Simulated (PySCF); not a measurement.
Species: C4H13NSi2.
Structure used (PBE0-D3(BJ)/def2-SVP), in Å, numbered top down from 1:
```xyz
20
C4H13NSi2 angstrom
Si     3.5120    0.8695    0.0503
Si     2.0177   -0.9396   -0.0188
N      0.4018   -0.3158   -0.0918
C     -0.7616   -1.0868   -0.4800
C     -1.7858   -0.0232   -0.9064
C     -1.3337    1.2652   -0.1864
C     -0.0920    0.8466    0.6150
H      3.1948    1.8460   -1.0389
H      3.4329    1.5871    1.3619
H      4.9168    0.3872   -0.1317
H      2.2391   -1.7673   -1.2464
H      2.3127   -1.8365    1.1559
H     -0.5154   -1.7980   -1.2844
H     -1.1627   -1.6802    0.3691
H     -1.7586    0.1162   -1.9967
H     -2.8110   -0.3208   -0.6416
H     -2.1135    1.6866    0.4646
H     -1.0664    2.0403   -0.9192
H     -0.3781    0.6043    1.6606
H      0.6708    1.6408    0.6675
```

Computed with PySCF, TDDFT CAM-B3LYP/def2-SVPD, vertical, gas phase, core orbitals frozen in the response.

Transition dipole moments from the ground state, in atomic units and in the frame of the coordinates above (overall signs are arbitrary), for the states with f of 0.002 or more among the lowest 7:

```json
{"state": "S1", "E (hartree)": "0.2044", "μx": "0.282", "μy": "0.058", "μz": "-0.118"}
{"state": "S2", "E (hartree)": "0.2323", "μx": "-0.128", "μy": "-0.230", "μz": "-0.096"}
{"state": "S3", "E (hartree)": "0.2375", "μx": "0.059", "μy": "0.279", "μz": "-0.310"}
{"state": "S4", "E (hartree)": "0.2418", "μx": "-0.475", "μy": "-0.113", "μz": "0.103"}
{"state": "S5", "E (hartree)": "0.2510", "μx": "0.122", "μy": "-0.162", "μz": "0.222"}
{"state": "S6", "E (hartree)": "0.2557", "μx": "-0.661", "μy": "0.177", "μz": "0.164"}
{"state": "S7", "E (hartree)": "0.2597", "μx": "-0.150", "μy": "-0.172", "μz": "0.274"}
```

What oscillator strength does each state have?

f = (2/3) ΔE |μ|² with ΔE in hartree (27.2114 eV).

```csv
state,|μ|² (au),|μ| (D),f
S1,0.097,0.79,0.013
S2,0.078,0.71,0.012
S3,0.178,1.07,0.028
S4,0.249,1.27,0.040
S5,0.091,0.77,0.015
S6,0.495,1.79,0.084
S7,0.127,0.91,0.022
```

Which bond between heavy atoms lies closest to the direction of the S6 transition dipole?

Si2–N3, at 17° from it; next C4–C5 at 43°.

What angle do the transition dipoles of S2 and S6 make?

|cos θ| = |μa·μb| / (|μa| |μb|) = 0.14, so θ ≈ 82° (taken between 0 and 90°, since the signs are arbitrary).

How is the summed strength of these states shared among x, y and z?

(2/3) Σ ΔE μα² gives 0.131 for x, 0.038 for y and 0.046 for z, 0.215 in all.

What peak molar absorption coefficient would the strongest computed level give as a lone Gaussian band 0.5 eV wide at half height?

ε(max) = 2.175×10⁸ f / FWHM, with the width in cm⁻¹. S6: 2.175×10⁸ × 0.0844 / 4033 ≈ 4600 L mol⁻¹ cm⁻¹.

The vertical ionisation energy (ΔSCF) is 8.19 eV, 1.12 eV above S7.

One conformer stands for the species.

Without π bonds the low states may be Rydberg-like; a valence basis with one diffuse set may place them up to an eV too high.

The TDDFT CAM-B3LYP/def2-SVPD run behind this (20 atoms in its input) took 2.1 min of wall time on one thread (processor not recorded).
